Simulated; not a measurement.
Species: Mo IV. Configuration: [Ar] 3d10 4s2 4p4 4d3 5s2 (not the ground configuration). All-electron calculation, scalar-relativistic Kohn-Sham, B86b exchange with PBE correlation, spin-unpolarised, spherical densities, point nucleus. Program: a radial shooting solver on a logarithmic mesh with Libxc functionals.

Radial electron density D(r) = 4 pi r^2 rho(r):

| r (bohr) | D(r) (e/bohr) |
|---|---|
| 0.001366 | 1.460 |
| 0.001577 | 1.887 |
| 0.001807 | 2.398 |
| 0.002087 | 3.081 |
| 0.002391 | 3.890 |
| 0.002761 | 4.959 |
| 0.003163 | 6.211 |
| 0.003653 | 7.839 |
| 0.004185 | 9.711 |
| 0.004834 | 12.10 |
| 0.005538 | 14.77 |
| 0.006396 | 18.08 |
| 0.007327 | 21.66 |
| 0.008395 | 25.65 |
| 0.009695 | 30.27 |
| 0.01111 | 34.85 |
| 0.01283 | 39.73 |
| 0.0147 | 44.11 |
| 0.01697 | 48.13 |
| 0.01945 | 51.03 |
| 0.02246 | 52.80 |
| 0.02573 | 53.07 |
| 0.02971 | 51.92 |
| 0.03404 | 49.81 |
| 0.03932 | 47.21 |
| 0.04504 | 45.32 |
| 0.0516 | 44.91 |
| 0.0596 | 46.81 |
| 0.06828 | 50.89 |
| 0.07885 | 56.77 |
| 0.09034 | 62.14 |
| 0.1043 | 65.48 |
| 0.1195 | 64.83 |
| 0.138 | 59.80 |
| 0.1582 | 52.46 |
| 0.1827 | 45.00 |
| 0.2093 | 41.15 |
| 0.2398 | 41.69 |
| 0.2769 | 45.68 |
| 0.3172 | 49.33 |
| 0.3664 | 49.27 |
| 0.4197 | 43.96 |
| 0.4847 | 34.16 |
| 0.5554 | 24.16 |
| 0.6414 | 16.05 |
| 0.7348 | 11.99 |
| 0.8486 | 10.64 |
| 0.9722 | 10.32 |
| 1.123 | 9.435 |
| 1.286 | 7.762 |
| 1.474 | 5.772 |
| 1.702 | 3.985 |
| 1.95 | 2.839 |
| 2.252 | 2.048 |
| 2.58 | 1.467 |
| 2.98 | 0.9186 |
| 3.414 | 0.4976 |
| 3.943 | 0.2080 |
| 4.517 | 0.07143 |
| 5.217 | 0.01706 |
| 5.977 | 0.003194 |
| 6.902 | 0.0003681 |

D(r) has 3 maxima, at r = 0.0247, 0.109, 0.341 bohr, and minima at 0.0496, 0.220 bohr, inside which lie 2.03, 11.09 electrons.

Time and hardware: the run behind this took 0.15 s (wall time) on one thread of Arm Neoverse N1. The host was shared with other jobs.
